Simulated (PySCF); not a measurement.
p-anisaldehyde, C8H8O2.
Structure used (PBE0-D3(BJ)/def2-SVP), in Å, numbered top down from 1:
```xyz
18
C8H8O2 angstrom
C     -2.7452    0.1742   -0.1205
O     -1.7530   -0.7879   -0.3594
C     -0.4668   -0.4677   -0.1535
C     -0.0317    0.7953    0.2815
C      1.3247    1.0259    0.4652
C      2.2636    0.0179    0.2224
C      3.6980    0.2799    0.4250
O      4.1623    1.3282    0.8032
C      1.8182   -1.2387   -0.2123
C      0.4695   -1.4854   -0.4000
H     -3.7058   -0.3053   -0.3451
H     -2.7480    0.5051    0.9325
H     -2.6249    1.0567   -0.7724
H     -0.7456    1.5958    0.4762
H      1.6895    1.9989    0.8031
H      4.3630   -0.5942    0.1975
H      2.5477   -2.0315   -0.4035
H      0.1008   -2.4558   -0.7366
```

Level: B3LYP/def2-SVPD in PySCF, non-relativistic, on one gas-phase PBE0-D3(BJ)/def2-SVP geometry that isn't relaxed in the solvent. The solvent is an IEF-PCM continuum (van der Waals radii × 1.2), and excitations are vertical TDDFT with non-equilibrium linear response and a frozen core. Only the electrostatic response of the medium enters.

Gas-phase singlets (H = HOMO, L = LUMO):

| state | E (eV) | λ (nm) | f | leading configuration |
| --- | --- | --- | --- | --- |
| S1 | 3.788 | 327 | 0.000 | H-1→L 97% |
| S2 | 4.648 | 267 | 0.345 | H→L 93% |
| S3 | 4.787 | 259 | 0.006 | H-2→L 58% |
| S4 | 5.405 | 229 | 0.000 | H-1→L+1 100% |
| S5 | 5.696 | 218 | 0.198 | H→L+1 53% |

**Question.** Give the list for chloroform (ε = 4.711), n² = 2.09.

**Answer.** 
| state | E (eV) | λ (nm) | f | leading configuration | change by rank (eV) |
| --- | --- | --- | --- | --- | --- |
| S1 | 3.922 | 316 | 0.000 | H-1→L 97% | +0.134 |
| S2 | 4.446 | 279 | 0.471 | H→L 96% | -0.202 |
| S3 | 4.724 | 262 | 0.002 | H-2→L 68% | -0.063 |
| S4 | 5.539 | 224 | 0.255 | H→L+1 64% | +0.134 |
| S5 | 5.689 | 218 | 0.000 | H-1→L+1 100% | -0.007 |

**Question.** What are the lowest 5 singlets in acetone (ε = 20.49)?

**Answer.** 
```
state  E (eV)  λ (nm)      f  leading configuration  change by rank (eV)
   S1   3.965     313  0.000              H-1→L 97%               +0.177
   S2   4.433     280  0.458                H→L 96%               -0.215
   S3   4.706     263  0.004              H-2→L 70%               -0.081
   S4   5.535     224  0.236              H→L+1 66%               +0.130
   S5   5.775     215  0.000            H-1→L+1 99%               +0.079
```

**Question.** The ground-state energy changes by -0.309 eV from gas to acetone. By how much does the total energy of gas-phase S1 change?

**Answer.** E(S1) = E(S0) + excitation energy, so it changes by -0.309 + 0.177 = -0.132 eV: it is lowered less than the ground state, which is what a blue shift means. This is the vertical state, with the slow part of the continuum still set for S0.

**Question.** How do the frontier levels move from gas to acetone?

**Answer.** 
| orbital | gas (eV) | solvent (eV) | change (eV) | Löwdin shares, gas | Löwdin shares, solvent |
| --- | --- | --- | --- | --- | --- |
| LUMO+2 | 0.21 | 0.60 | +0.39 | C1 28 %, H13 12 %, H12 12 %, H11 10 % | C1 18 %, C4 9 %, C5 6 %, O2 6 % |
| LUMO+1 | -0.87 | -0.74 | +0.13 | C9 23 %, C4 18 %, C10 18 %, C5 14 % | C9 22 %, C10 18 %, C4 18 %, C5 15 % |
| LUMO | -1.85 | -1.91 | -0.06 | C7 22 %, O8 20 %, C5 12 %, C3 11 % | C7 24 %, O8 20 %, C5 11 %, C3 11 % |
| HOMO | -6.75 | -6.66 | +0.09 | O2 19 %, C6 18 %, C3 13 %, C10 12 % | O2 21 %, C6 18 %, C3 12 %, C10 12 % |
| HOMO-1 | -7.14 | -7.39 | -0.25 | O8 63 %, C7 16 %, H16 9 %, C6 8 % | O8 61 %, C7 16 %, H16 9 %, C6 9 % |
| HOMO-2 | -7.62 | -7.51 | +0.11 | C4 23 %, C9 21 %, C5 18 %, C10 18 % | C4 23 %, C9 21 %, C5 19 %, C10 18 % |
| HOMO-3 | -9.29 | -9.16 | +0.13 | O2 25 %, O8 12 %, C6 11 %, C5 10 % | O2 25 %, C6 12 %, C1 11 %, C5 9 % |

The HOMO–LUMO gap goes from 4.89 to 4.75 eV. Rows go by rank; for LUMO+2 the atom shares or the degeneracy differ between the runs, so the row needn't follow one orbital.

Run times: 3 timed runs behind this (TDDFT B3LYP/def2-SVPD; inputs of 18 atoms) needed 85 s to 14 min of wall time each, on one thread (processor not recorded).
